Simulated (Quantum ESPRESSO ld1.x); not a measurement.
Values are calculated unless marked as measured or tabulated.
All-electron atom: U LXX in [Ar] 3d5.

Code: ld1.x of Quantum ESPRESSO 7.5. Model: scalar-relativistic Kohn-Sham, LDA (Slater exchange, Perdew-Zunger correlation), spin-polarised, spherical densities, point nucleus; open shells are filled with parallel spins first.

Energy parts (Ry):
total: -45771.710
kinetic: 55435.740
electron-nucleus: -106132.227
Hartree: 5449.690
exchange-correlation: -524.913

Orbitals (lengths in bohr, moments of r in powers of bohr; r(90%) holds 90 % of the orbital's charge):
| orbital | occ. | eigenvalue (Ry) | <1/r> | r(90%) |
|---|---|---|---|---|
| 1s up | 1 | -8912.24 | 123.0 | 0.0253 |
| 1s down | 1 | -8912.16 | 123.0 | 0.0253 |
| 2s up | 1 | -1970.97 | 29.09 | 0.0890 |
| 2s down | 1 | -1968.71 | 29.12 | 0.0890 |
| 2p up | 3 | -1701.55 | 24.25 | 0.0868 |
| 2p down | 3 | -1699.59 | 24.28 | 0.0867 |
| 3s up | 1 | -743.885 | 11.20 | 0.208 |
| 3s down | 1 | -741.140 | 11.17 | 0.208 |
| 3p up | 3 | -667.343 | 9.843 | 0.215 |
| 3p down | 3 | -664.681 | 9.818 | 0.215 |
| 3d up | 5 | -609.353 | 9.137 | 0.198 |
| 3d down | 0 | -606.073 | 9.121 | 0.199 |

The highest occupied level is 3d up at -8290.7 eV. Spin moment in Bohr magnetons: 5. The density falls to 0.001 e/bohr^3 at r = 0.49 bohr. Summed over all electrons, <r^2> = 0.3176 bohr^2, which gives a Langevin (diamagnetic) susceptibility term of -0.252 x 10^-6 cm^3/mol. For comparison, the ionisation energy in NIST's Atomic Spectra Database is 8260 eV (theoretical). In exact Kohn-Sham theory the highest level is minus the ionisation energy; the functional's error, spin-orbit coupling or QED terms that a run lacks, the filling of open shells and the uncertainty of a tabulated value can all part the two.

Beside tabulated values, note that scalar-relativistic runs lack spin-orbit coupling.

Run time: the run behind this took 0.66 s of wall time on one thread (processor not recorded).
